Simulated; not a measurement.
Reactions of `[CH3][GaH][CH2]S`.

Calculated with an electronic-structure code (gas phase, PBE0-D4/def2-TZVP geometries, no zero-point term in ΔE). CCSD(T)/CBS adds triple-zeta CCSD(T) − MP2 to the extrapolated MP2 energy (def2 sets, frozen cores). This one scheme is used for every species. DFT in def2-TZVPP. Triplets are unrestricted, without spin–orbit coupling. For Ga, Ge outer-core shells are correlated without core-valence functions, which leaves a few kJ/mol of doubt a bond. Scalar relativity is left out up to krypton. One conformer a species, not always the lowest. Close contacts that the SMILES don't draw, and that count in the energies: S···Ga 2.67 Å in `[CH3][GaH][CH2]S`; Ga···S 2.62 Å in `S[CH2][GaH2]`.

```
                                                                       reaction  CCSD(T)/CBS(def2) (eV)
                  `[CH3][GaH][CH2]S` + `CCB1CC1` → `[CH3][GaH][B]1CC1` + `CCCS`                    0.23
                     `[CH3][GaH][CH2]S` + `NB(F)S` → `CNB(F)S` + `S[CH2][GaH2]`                       ?
                     `[CH3][GaH][CH2]S` + `C=C=CO` → `S[CH2][GaH2]` + `C=C=COC`                       ?
`[CH3][GaH][CH2]S` + `B[CH2][Zn][CH3]` → `B[CH2][GaH][CH3]` + `[CH3][Zn][CH2]S`                    0.27
                     `[CH3][GaH][CH2]S` + acetylene → `C#[C][GaH][CH3]` + CH₃SH                   -0.44
      `[CH3][GaH][CH2]S` + `C[O][GeH2][C]#N` → `[CH3][GaH][GeH2][C]#N` + `COCS`                    0.39
                        `[CH3][GaH][CH2]S` → `[CH2]` (triplet) + `S[CH2][GaH2]`                    4.89
                        `[CH3][GaH][CH2]S` + CH₃NH₂ → `C[NH][GaH][CH3]` + CH₃SH                   -0.57
                              `[CH3][GaH][CH2]S` + H₂ → `[CH3][GaH][CH3]` + H₂S                       ?
      `[CH3][GaH][CH2]S` + `[OH][GeH2][SH]` → `C[O][GeH2][SH]` + `S[CH2][GaH2]`                    0.93
```

(1) Fill in the missing values. (An estimate is asked.)

Largest T1 diagnostic: 0.013, for `C[NH][GaH][CH3]`.

Results:

(1) Computed: `[CH3][GaH][CH2]S` + `NB(F)S` → `CNB(F)S` + `S[CH2][GaH2]`: +0.72 eV; `[CH3][GaH][CH2]S` + `C=C=CO` → `S[CH2][GaH2]` + `C=C=COC`: +0.77 eV; `[CH3][GaH][CH2]S` + H₂ → `[CH3][GaH][CH3]` + H₂S: -0.65 eV.

Wall times of runs on species here (2 to 14 atoms): PBE0-D4/def2-TZVPP single point (26 runs), 0.05 to 5.5 s each on 2 to 4 threads, plus one NVIDIA H100 GPU for one of the runs; PBE0-D4/def2-TZVP relaxation (26 runs), 0.15 to 76 s each on 2 to 4 threads, plus one NVIDIA H100 GPU for 2 of the runs; CCSD(T)/def2-TZVPP single point (24 runs), 0.1 s to 6.7 min each on 2 to 4 threads, plus one NVIDIA H100 GPU for 4 of the runs; PBE0-D4/def2-TZVP vibrational analysis (15 runs), 0.15 s to 4 min each on 2 to 4 threads. They ran on various AMD EPYC, Arm Neoverse and Intel Xeon processors (where recorded). Some hosts and some GPUs were shared with other jobs. The program was a development build.
